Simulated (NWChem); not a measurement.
System: InH₅O; SMILES of its parts O.[InH3]

```xyz
7

In    -0.0059    -0.3973     0.0000
H      0.9010    -0.4142     1.5053
H      0.9010    -0.4142    -1.5053
H     -1.7127    -0.7527     0.0000
O     -0.0861     2.0485     0.0000
H      0.4434     2.3303     0.7713
H      0.4434     2.3303    -0.7713
```
Atoms are numbered in this order, from 1.

Program: NWChem. Medium grid unless said otherwise, to which SCAN and Minnesota functionals are sensitive. Structure relaxed at the PBE-D3(BJ)/def2-SVP level. def2 effective core potentials on In; no spin-orbit coupling. Total energies of different functionals are on different scales.

```json
[
 {"level": "B3LYP/def2-SVP", "energy (Ha)": "-268.3375", "highest occupied level (eV)": "-7.31", "orbital gap (eV)": "6.34", "dipole (D)": "3.55"},
 {"level": "PBE/def2-SVP", "energy (Ha)": "-268.1700", "highest occupied level (eV)": "-6.31", "orbital gap (eV)": "4.84", "dipole (D)": "3.58"},
 {"level": "revPBE/def2-SVP", "energy (Ha)": "-268.2871", "highest occupied level (eV)": "-6.28", "orbital gap (eV)": "4.91", "dipole (D)": "3.55"},
 {"level": "PBE0/def2-SVP", "energy (Ha)": "-268.1778", "highest occupied level (eV)": "-7.51", "orbital gap (eV)": "6.83", "dipole (D)": "3.53"},
 {"level": "SCAN/def2-SVP", "energy (Ha)": "-268.2880", "highest occupied level (eV)": "-6.63", "orbital gap (eV)": "5.60", "dipole (D)": "3.59"},
 {"level": "M06-2X/def2-SVP", "energy (Ha)": "-268.1532", "highest occupied level (eV)": "(withheld)", "orbital gap (eV)": "(withheld)", "dipole (D)": "3.53"},
 {"level": "BLYP/def2-SVP", "energy (Ha)": "-268.1877", "highest occupied level (eV)": "-6.19", "orbital gap (eV)": "4.74", "dipole (D)": "3.58"},
 {"level": "MPW1K/def2-SVP", "energy (Ha)": "-268.3144", "highest occupied level (eV)": "-8.41", "orbital gap (eV)": "8.27", "dipole (D)": "3.51"},
 {"level": "B97-D/def2-SVP", "energy (Ha)": "-268.6103", "highest occupied level (eV)": "-6.31", "orbital gap (eV)": "4.96", "dipole (D)": "3.56"},
 {"level": "r2SCAN/def2-SVP", "energy (Ha)": "-268.2926", "highest occupied level (eV)": "-6.61", "orbital gap (eV)": "5.63", "dipole (D)": "3.58"}
]
```

Task: Some entries are withheld; supply them.

Result: 
- M06-2X/def2-SVP, highest occupied level (eV): -8.58
- M06-2X/def2-SVP, orbital gap (eV): 8.46
